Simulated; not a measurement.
Neutral hassium inside a hard spherical wall (all orbitals vanish at R), configuration held at [Rn] 5f14 6d6 7s2 and not refilled when levels cross. All-electron calculation, scalar-relativistic Kohn-Sham, PBE, spin-polarised, spherical densities, finite nucleus; open shells are filled with parallel spins first (spin-orbit coupling, left out, can overturn this in heavy ions); Fermi nuclear charge, rms radius 5.97 fm (estimated from 0.836 A^(1/3) + 0.57 fm). Program: a radial shooting solver on a logarithmic mesh with Libxc functionals. Eigenvalues in eV for spin up, with the zero of energy where the potential of the charges vanishes at infinity; a dash marks a level that is unbound or too diffuse for the functional's potential to be trusted. A positive occupied level is held by the wall or, in an anion where self-interaction has pushed it up, behind a barrier. The pressure on the wall is -dE/dV.

| R (bohr) | E (hartree) | kinetic (hartree) | e(6p) | e(5f) | e(7s) | e(6d) | e(7p, empty) | e(7d, empty) | pressure (GPa) |
|---|---|---|---|---|---|---|---|---|---|
| free | -42525.2239 | 54615.186 | -47.747 | -42.948 | -8.342 | -5.985 | -1.311 | - | 0 |
| 20 | -42525.2239 | 54615.186 | -47.747 | -42.948 | -8.342 | -5.985 | -1.311 | - | < 0.0001 |
| 15 | -42525.2239 | 54615.186 | -47.747 | -42.948 | -8.342 | -5.985 | -1.307 | 1.382 | < 0.0001 |
| 12 | -42525.2239 | 54615.186 | -47.745 | -42.947 | -8.341 | -5.984 | -1.282 | 1.999 | 0.000221 |
| 7 | -42525.2157 | 54615.263 | -47.392 | -42.585 | -8.062 | -5.672 | -0.273 | 6.816 | 0.534 |
| 4 | -42524.6585 | 54618.285 | -40.816 | -35.416 | -0.826 | 0.549 | 13.240 | 34.555 | 125 |
| 3.5 | -42523.9897 | 54621.360 | -36.638 | -30.620 | 5.583 | 5.125 | 23.893 | 51.752 | 380 |
| 3 | -42522.3554 | 54628.520 | -29.625 | -22.420 | 18.995 | 13.733 | 44.917 | 82.369 | 1320 |
| 2.5 | -42517.8101 | 54647.780 | -16.025 | -7.016 | 50.429 | 32.008 | 90.297 | 142.38 | 5660 |
| 1.5 | -42436.5178 | 54950.868 | 133.51 | 113.55 | 409.38 | 231.83 | 529.71 | 647.70 | 282000 |

Time and hardware: 10 timed runs behind this took 0.41 to 0.52 s of wall time each (median 0.46 s), on one thread of Arm Neoverse N1. The hosts were shared with other jobs.
